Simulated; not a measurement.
Cl₄Ga, quartet, geometry from GFN2-xTB of the parent state (such geometries of metal compounds can be far from the true shape) (a state made from the parent by changing its charge; the spin is typed, not shown lowest); the program with BLYP/cc-pVDZ.

Input for the program:
Input:
```yaml
crystal:
  periodic: [false, false, false]
  atoms:
    - {symbol: Ga, position_ang: [0.00000000, 0.00000000, -0.00000000]}
    - {symbol: Cl, position_ang: [1.71278737, -0.59908363, -1.19330116]}
    - {symbol: Cl, position_ang: [0.65537446, 0.49189976, 2.01122558]}
    - {symbol: Cl, position_ang: [-0.93767909, 1.73912871, -0.90149802]}
    - {symbol: Cl, position_ang: [-1.43048275, -1.63194484, 0.08357359]}
basis:
  gaussian:
    orbitals: cc-pVDZ
hamiltonian:
  xc: blyp
magnetization: {spin_polarized: false, initial_magnetization: 3}
```

Q: Write the output that the program gives for this input, abridged.

A: 
```
Functional definition: BLYP
1100 factors; integrals over basis functions are off by at most 3.5e-4 eV
mean field evaluation 1: about -102466.1876 eV, gradient 1.7e1 eV
mean field evaluation 2: about -102466.1925 eV, gradient 1.7e1 eV
mean field evaluation 4: about -102460.8196 eV, gradient 3.2e1 eV
mean field evaluation 8: about -102467.0749 eV, gradient 7.0e-2 eV
mean field evaluation 16: about -102467.0966 eV, gradient 2.1e-2 eV
mean field evaluation 32: about -102370.9628 eV, gradient 3.3e2 eV
mean field evaluation 64: about -102467.0967 eV, gradient 1.4e-6 eV
mean field evaluation 96: about -102467.0751 eV, gradient 1.1e-6 eV
mean field evaluation 128: about -102466.8219 eV, gradient 5.3e-2 eV
mean field evaluation 160: about -102466.8340 eV, gradient 3.2e-1 eV
mean field evaluation 192: about -102466.8160 eV, gradient 4.8e-1 eV
mean field evaluation 224: about -102467.0967 eV, gradient 2.0e-2 eV
mean field -102467.09670977 eV, -3765.5963493913 hartree, gradient 1.8e-6 eV, S^2 3.750000; 11 other end points of the search recorded, 0 dependent functions left out
reference -102467.09703561 eV, -3765.5963613656 hartree; 51, 48 occupied and 48, 51 virtual orbitals, 1100 factors
Total energy: -102467.09703561 eV, -3765.5963613656 hartree
```
